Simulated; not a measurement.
Initial-state core-level shifts of the nobelium ion No+ when its valence configuration changes from [Rn] 5f14 7s1. Method: scalar-relativistic Kohn-Sham, LDA (Slater exchange, Perdew-Wang correlation), spin-polarised, spherical densities, point nucleus; open shells are filled with parallel spins first (spin-orbit coupling, left out, can overturn this in heavy ions); computed with a radial shooting solver on a logarithmic mesh with Libxc functionals. Shifts are changes of the shell-averaged eigenvalues in eV (positive: less bound).

| valence | 2s | 4f | 5s | 5p |
|---|---|---|---|---|
| 5f12 7s1 7p2 | -18.719 | -19.290 | -19.024 | -18.785 |
| 5f13 7s1 7p1 | -9.070 | -9.342 | -9.252 | -9.154 |
| 5f12 6d1 7s1 7p1 | -15.353 | -15.969 | -15.697 | -15.451 |
| 5f13.5 7s1 7p0.5 | -4.455 | -4.587 | -4.551 | -4.508 |
| 5f13.5 6d0.5 7s1 | -2.985 | -3.130 | -3.086 | -3.037 |
| 5f13 6d1 7s1 | -5.991 | -6.293 | -6.188 | -6.081 |
| 5f14 6d0.5 7s0.5 | +0.387 | +0.381 | +0.388 | +0.392 |
| 5f12 7s2 7p1 | -17.133 | -17.705 | -17.439 | -17.200 |
| 5f14 7p1 | -1.902 | -1.892 | -1.897 | -1.901 |

Cost: 10 timed runs behind this took 0.35 to 0.49 s of wall time each (median 0.42 s), on one thread (processor not recorded).
